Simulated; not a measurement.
Reactions of AlF$_{2}$H$_{3}$Si (`F[SiH](F)[AlH2]`).

Isolated molecules relaxed with PBE0-D4/def2-TZVP; ΔE leaves out vibrations. CBS: MP2 limit from def2 TZ/QZ plus the TZ coupled-cluster correction, frozen cores. This one scheme is used for every species, atoms too. DFT in def2-TZVPP. Open shells (•) are unrestricted, without spin–orbit coupling. Spin–orbit coupling would lower the free atoms: a little for Al, F, Si. Elements past krypton have def2 core potentials. Bonds to Ge, I are less sure, by a few kJ/mol each and by 10 to 20 or more in all where they break to atoms, as the def2 sets lack core-valence functions. Scalar relativity is left out up to krypton. Each species was taken in one conformer, which may not be the lowest. Close contacts that the SMILES don't draw, and that count in the energies: Cl···Al 2.51 Å in `F[SiH]([AlH2])[AlH][Cl]`.

```tsv
reaction	CCSD(T)/CBS(def2) (kJ/mol)
`F[SiH](F)[AlH2]` + H₂ → `F[SiH2][AlH2]` + H–F	125
`F[SiH](F)[AlH2]` → Al• + 2 F• + 3 H• + Si•	?
`F[SiH](F)[AlH2]` + GeH₄ → `F[SiH](F)[GeH3]` + `[AlH3]`	-18
`F[SiH](F)[AlH2]` + `[AlH2][Cl]` → `F[SiH]([AlH2])[AlH][Cl]` + H–F	119
`F[SiH](F)[AlH2]` + HI → `[AlH2][I]` + `F[SiH2]F`	-179
`F[SiH](F)[AlH2]` + H₂O → `O[SiH](F)[AlH2]` + H–F	?
`F[SiH](F)[AlH2]` + `[OH][GeH3]` → `F[SiH](F)[O][GeH3]` + `[AlH3]`	-161
`F[SiH](F)[AlH2]` + `N[SiH3]` → `[AlH2][NH][SiH3]` + `F[SiH2]F`	-129
`F[SiH](F)[AlH2]` + `BCl` → `[AlH2][BH]Cl` + `F[SiH2]F`	?
`F[SiH](F)[AlH2]` → `[F][AlH2]` + `F[SiH]`	147
```

Fill in the missing values. (Estimate.)

The calculation gave: `F[SiH](F)[AlH2]` → Al• + 2 F• + 3 H• + Si•: +2275.0 kJ/mol; `F[SiH](F)[AlH2]` + H₂O → `O[SiH](F)[AlH2]` + H–F: +38.8 kJ/mol; `F[SiH](F)[AlH2]` + `BCl` → `[AlH2][BH]Cl` + `F[SiH2]F`: +11.6 kJ/mol.

Largest T1 diagnostic: 0.018, for Al•.

Wall-clock times of runs on species here (2 to 9 atoms): PBE0-D4/def2-TZVPP single point (22 runs), 0.05 to 7.5 s each; CCSD(T)/def2-TZVPP single point (22 runs), 0.1 s to 6.3 min each; PBE0-D4/def2-TZVP relaxation (22 runs), 0.15 s to 4.6 min each; PBE0-D4/def2-TZVP vibrational analysis (22 runs), 0.15 s to 3.6 min each. They ran on 2 to 4 threads of various Arm Neoverse and Intel Xeon processors (where recorded). Some hosts were shared with other jobs. The program was a development build.
